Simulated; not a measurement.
The numbers below are computed, except where a source is named.
All-electron atom: Ti4+ in [Ne] 3s2 3p5 4p1 (not the ground configuration).

Code: a radial shooting solver on a logarithmic mesh with Libxc functionals. Model: Dirac Kohn-Sham, revPBE, spin-unpolarised, spherical densities, finite nucleus; open shells fill j = l - 1/2 first; Fermi nuclear charge, rms radius 3.5921 fm.

Energy parts (eV):
| part | energy |
|---|---|
| total | -23078.515 |
| kinetic | 23309.279 |
| electron-nucleus | -53753.126 |
| Hartree | 8455.788 |
| exchange-correlation | -1090.455 |

Orbitals (lengths in bohr, moments of r in powers of bohr):
orbital  occ.  eigenvalue (eV)      <r>      <r^4>  small-component weight
1s1/2       2        -4937.262  0.06958  0.0001092                6.21e-03
2s1/2       2        -605.8772   0.3243    0.02723                1.08e-03
2p1/2       2        -516.9485   0.2877    0.02149                1.06e-03
2p3/2       4        -511.1699   0.2903    0.02218                1.05e-03
3s1/2       2        -123.5274   0.9576      1.709                2.48e-04
3p1/2       2         -99.1467   0.9966      2.171                2.22e-04
3p3/2       3         -98.3710    1.003      2.222                2.20e-04
4p1/2       1         -34.3586    2.543      76.46                5.70e-05
4p3/2       0         -34.2117    2.554      77.68                5.66e-05

The highest occupied level is 4p1/2 at -34.359 eV. The density falls to 0.001 e/bohr^3 at r = 3.66 bohr. The electron density at the nucleus is 8508 e/bohr^3. Summed over all electrons, <r^2> = 16.07 bohr^2, which gives a Langevin (diamagnetic) susceptibility term of -12.7 x 10^-6 cm^3/mol.

Time and hardware: the calculation behind this took 0.06 s (wall time) on one thread (processor not recorded).
